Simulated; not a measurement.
# Nudged elastic band run: BrCl2H7Si3

Input:

```yaml
crystal:
  periodic: [false, false, false]
  atoms:
    - { symbol: Si, position_ang: [0.198107, -0.062271, -0.34708] }
    - { symbol: Cl, position_ang: [-0.037432, -0.549592, 1.703001] }
    - { symbol: Si, position_ang: [2.523363, -0.018063, -0.72237] }
    - { symbol: H, position_ang: [3.094187, -1.3558, -0.345814] }
    - { symbol: H, position_ang: [2.782034, 0.261286, -2.176892] }
    - { symbol: H, position_ang: [3.146771, 1.061875, 0.117161] }
    - { symbol: Si, position_ang: [-1.063579, 1.879048, -0.787919] }
    - { symbol: H, position_ang: [-2.51814, 1.577784, -0.56972] }
    - { symbol: H, position_ang: [-0.607265, 2.981973, 0.128979] }
    - { symbol: H, position_ang: [-0.818362, 2.280539, -2.217349] }
    - { symbol: Cl, position_ang: [-0.602908, -1.62048, -1.492415] }
    - { symbol: Br, position_ang: [-3.739412, 0.349958, 2.333974] }
    - { symbol: H, position_ang: [-2.372163, -0.084357, 2.156143] }
basis:
  gaussian: { orbitals: def2-SVP }
hamiltonian:
  xc: pbe
neb:
  order_check: false
  images: 7
  f_tol: 0.03
  max_iterations: 60
  initial_path: linear
  final_atoms:
    - { symbol: Si, position_ang: [-0.4503882, -0.10086086, -0.75061757] }
    - { symbol: Cl, position_ang: [0.55474151, 1.17822638, 2.55110911] }
    - { symbol: Si, position_ang: [1.86840586, -0.42789972, -0.36514365] }
    - { symbol: H, position_ang: [2.09374117, -1.22562882, 0.88659745] }
    - { symbol: H, position_ang: [2.39693949, -1.19015616, -1.55121971] }
    - { symbol: H, position_ang: [2.56515207, 0.90125312, -0.28056741] }
    - { symbol: Si, position_ang: [-1.39936832, 2.05816505, -0.78446792] }
    - { symbol: H, position_ang: [-2.7692925, 1.9280086, -1.39365462] }
    - { symbol: H, position_ang: [-1.49555095, 2.64026841, 0.59517217] }
    - { symbol: H, position_ang: [-0.5458275, 2.94008647, -1.65736664] }
    - { symbol: Cl, position_ang: [-0.89787773, -0.92825403, -2.62685664] }
    - { symbol: Br, position_ang: [-1.60948696, -1.30220383, 0.82292397] }
    - { symbol: H, position_ang: [-0.32598694, 0.23089538, 2.33379045] }
```

Command:

```bash
$ dft run input.yaml --threads 4 --pin off --max-ram 5120MiB --backend cpu --events-out ev --progress --plain --runs-dir out
```

Output, in part (warnings, iteration lines, the closing report on the highest movable image, with atoms numbered from 0):

```
NEB end point (image 0): max|allowed force component| = 2.489e-2 eV/Å (the criterion of neb.relax_end_points is 1.000e-2)
NEB end point (image 8): max|allowed force component| = 2.776e-2 eV/Å (the criterion of neb.relax_end_points is 1.000e-2)
NEB iter   1: max|band force component| = 2.593e0 eV/Å  barrier→ = 2.1090 eV  barrier← = 2.0901 eV  Δτ_max = 0.2000 Å  (245 SCF iters)
NEB iter   2: max|band force component| = 8.339e-1 eV/Å  barrier→ = 1.3518 eV  barrier← = 1.3329 eV  Δτ_max = 0.2000 Å  (224 SCF iters)
NEB iter   3: max|band force component| = 1.384e0 eV/Å  barrier→ = 1.1366 eV  barrier← = 1.1177 eV  Δτ_max = 0.1004 Å  (199 SCF iters)
NEB iter   4: max|band force component| = 5.972e-1 eV/Å  barrier→ = 1.0588 eV  barrier← = 1.0399 eV  Δτ_max = 0.2000 Å  (199 SCF iters)
NEB iter   5: max|band force component| = 5.295e-1 eV/Å  barrier→ = 0.9838 eV  barrier← = 0.9649 eV  Δτ_max = 0.1745 Å  (201 SCF iters)
NEB iter   6: max|band force component| = 5.399e-1 eV/Å  barrier→ = 0.9261 eV  barrier← = 0.9072 eV  CI = image 5  Δτ_max = 0.1998 Å  (199 SCF iters)
NEB iter   7: max|band force component| = 9.507e-1 eV/Å  barrier→ = 1.1337 eV  barrier← = 1.1148 eV  CI = image 5  Δτ_max = 0.1005 Å  (202 SCF iters)
NEB iter   8: max|band force component| = 6.859e-1 eV/Å  barrier→ = 1.1784 eV  barrier← = 1.1595 eV  CI = image 5  Δτ_max = 0.2000 Å  (200 SCF iters)
NEB iter   9: max|band force component| = 7.283e-1 eV/Å  barrier→ = 1.1962 eV  barrier← = 1.1773 eV  CI = image 5  Δτ_max = 0.0985 Å  (197 SCF iters)
NEB iter  10: max|band force component| = 3.331e-1 eV/Å  barrier→ = 1.1911 eV  barrier← = 1.1722 eV  CI = image 5  Δτ_max = 0.1975 Å  (195 SCF iters)
NEB iter  11: max|band force component| = 1.344e0 eV/Å  barrier→ = 1.1848 eV  barrier← = 1.1659 eV  CI = image 5  Δτ_max = 0.1008 Å  (205 SCF iters)
NEB iter  12: max|band force component| = 4.314e-1 eV/Å  barrier→ = 1.1809 eV  barrier← = 1.1620 eV  CI = image 5  Δτ_max = 0.1992 Å  (201 SCF iters)
NEB iter  13: max|band force component| = 8.953e-1 eV/Å  barrier→ = 1.1797 eV  barrier← = 1.1608 eV  CI = image 5  Δτ_max = 0.0767 Å  (199 SCF iters)
NEB iter  14: max|band force component| = 1.136e-1 eV/Å  barrier→ = 1.1790 eV  barrier← = 1.1601 eV  CI = image 5  Δτ_max = 0.0998 Å  (200 SCF iters)
NEB iter  15: max|band force component| = 4.772e-2 eV/Å  barrier→ = 1.1784 eV  barrier← = 1.1594 eV  CI = image 5  Δτ_max = 0.0730 Å  (201 SCF iters)
NEB iter  16: max|band force component| = 8.903e-2 eV/Å  barrier→ = 1.1778 eV  barrier← = 1.1589 eV  CI = image 5  Δτ_max = 0.0366 Å  (198 SCF iters)
NEB iter  17: max|band force component| = 4.458e-2 eV/Å  barrier→ = 1.1774 eV  barrier← = 1.1585 eV  CI = image 5  Δτ_max = 0.0731 Å  (200 SCF iters)
NEB iter  18: max|band force component| = 2.924e-2 eV/Å  barrier→ = 1.1771 eV  barrier← = 1.1582 eV  CI = image 5  Δτ_max = 0.0318 Å  (374 SCF iters)
NEB iter  19: max|band force component| = 3.125e-2 eV/Å  barrier→ = 1.1773 eV  barrier← = 1.1584 eV  CI = image 5  Δτ_max = 0.0464 Å  (30 SCF iters)
NEB iter  20: max|band force component| = 5.583e-2 eV/Å  barrier→ = 1.1771 eV  barrier← = 1.1582 eV  CI = image 5  Δτ_max = 0.0232 Å  (204 SCF iters)
NEB iter  21: max|band force component| = 2.636e-2 eV/Å  barrier→ = 1.1770 eV  barrier← = 1.1581 eV  CI = image 5  Δτ_max = 0.0000 Å  (398 SCF iters)
Total energy: -118782.74267841 eV, -4365.1852795970 hartree
Atom 0 at    -0.238027     0.067355    -0.259915 Å, force    -0.000236     0.001996    -0.000703 eV/Å
Atom 1 at     0.698946     0.462667     2.042856 Å, force     0.008499     0.004036     0.006808 eV/Å
Atom 2 at     1.999398    -0.389831    -0.867138 Å, force    -0.001037    -0.001631     0.000753 eV/Å
Atom 3 at     2.359779    -1.738807    -0.310564 Å, force     0.001073    -0.000994    -0.001262 eV/Å
Atom 4 at     2.104556    -0.423035    -2.367869 Å, force     0.000163     0.000116    -0.001692 eV/Å
Atom 5 at     2.920663     0.658026    -0.305321 Å, force    -0.002346    -0.000570     0.000262 eV/Å
Atom 6 at    -1.263515     2.170433    -0.554329 Å, force     0.000095    -0.001735    -0.003153 eV/Å
Atom 7 at    -2.620125     1.945903    -1.157250 Å, force    -0.001486     0.001814    -0.000391 eV/Å
Atom 8 at    -1.363490     2.887657     0.759506 Å, force     0.000588    -0.000247     0.000419 eV/Å
Atom 9 at    -0.411439     2.974040    -1.503692 Å, force    -0.000698    -0.001347     0.000362 eV/Å
Atom 10 at    -1.152151    -1.365125    -1.533035 Å, force     0.000719     0.001186    -0.001624 eV/Å
Atom 11 at    -2.226197    -0.547484     1.573336 Å, force     0.005221     0.000362     0.001372 eV/Å
Atom 12 at    -0.823198     0.000100     2.263115 Å, force    -0.010554    -0.002987    -0.001150 eV/Å
Dipole moment:     0.113229     0.242595    -0.096503 e Å
```

The run converged. The band force fell under the threshold earlier too, but the program's further tests of the path sent the band on. Another band between the same ends (7 images) ends at a top of the same energy, where a vibrational analysis finds 1 clearly imaginary mode. The orbitals stay closed-shell, which can raise the energy where a bond breaks towards radicals; this wasn't checked here.

Final band (atoms are numbered from 1 in the order of the input):

| image | path coordinate (Å) | energy (kJ/mol) | Si1–Cl2 (Å) | Br12–H13 (Å) | Si1–Br12 (Å) |
| --- | --- | --- | --- | --- | --- |
| 0 | 0.00 | 0.0 | 2.12 | 1.45 | 4.78 |
| 1 | 0.91 | 1.1 | 2.12 | 1.45 | 4.49 |
| 2 | 1.82 | 2.9 | 2.12 | 1.45 | 4.19 |
| 3 | 2.73 | 10.1 | 2.14 | 1.45 | 3.91 |
| 4 | 3.64 | 49.4 | 2.21 | 1.47 | 3.41 |
| 5 | 4.54 | 113.6 | 2.52 | 1.66 | 2.77 |
| 6 | 5.68 | 29.2 | 3.26 | 2.14 | 2.35 |
| 7 | 6.82 | 2.8 | 3.83 | 2.43 | 2.29 |
| 8 | 7.96 | 1.8 | 3.68 | 2.51 | 2.29 |

The run took 5.6 min on 4 threads of Arm Neoverse V2, on a shared host, peak memory 0.28 GiB.
